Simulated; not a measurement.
Results of a calculation; reference values are marked as such.
All-electron atom: Bk3+ in [Rn] 5f8. Level of theory: Dirac Kohn-Sham, BLYP, spin-unpolarised, spherical densities, finite nucleus; open shells fill j = l - 1/2 first; Fermi nuclear charge, rms radius 5.82 fm (estimated from 0.836 A^(1/3) + 0.57 fm) (a radial shooting solver on a logarithmic mesh with Libxc functionals).

Normalised radial functions P(r) = r R(r) (large component), r in bohr:

r            6s1/2    6p3/2
0.0008027   0.0709   0.0010
0.001079    0.0845   0.0017
0.001451    0.0994   0.0029
0.001935    0.1144   0.0049
0.002602    0.1287   0.0083
0.003498    0.1396   0.0137
0.004666    0.1430   0.0222
0.006273    0.1340   0.0355
0.008434    0.1058   0.0553
0.01134     0.0528   0.0826
0.01512    -0.0232   0.1154
0.02033    -0.1159   0.1496
0.02734    -0.1932   0.1701
0.03675    -0.2052   0.1529
0.04902    -0.1089   0.0764
0.06591     0.0927  -0.0630
0.08861     0.2758  -0.2019
0.1191      0.2372  -0.2148
0.1589     -0.0779  -0.0250
0.2136     -0.3931   0.2541
0.2872     -0.2399   0.2922
0.3831      0.3159  -0.0507
0.515       0.5823  -0.4428
0.6925      0.0448  -0.3387
0.931      -0.7725   0.2645
1.242      -1.0571   0.7982
1.669      -0.7508   0.8853
2.245      -0.3151   0.5914
3.018      -0.0757   0.2501
4.025      -0.0098   0.0650
5.411      -0.0005   0.0081

6s1/2: eigenvalue -81.432 eV, 5 radial nodes at r = 0.0140, 0.0582, 0.150, 0.328, 0.703 bohr, <r> = 1.32 bohr, 90 % of the charge inside 1.87 bohr. 6p3/2: eigenvalue -47.127 eV, 4 radial nodes at r = 0.0583, 0.163, 0.371, 0.829 bohr, <r> = 1.70 bohr, 90 % of the charge inside 2.44 bohr.

Run time: the run behind this took 0.17 s of wall time on one thread (processor not recorded).
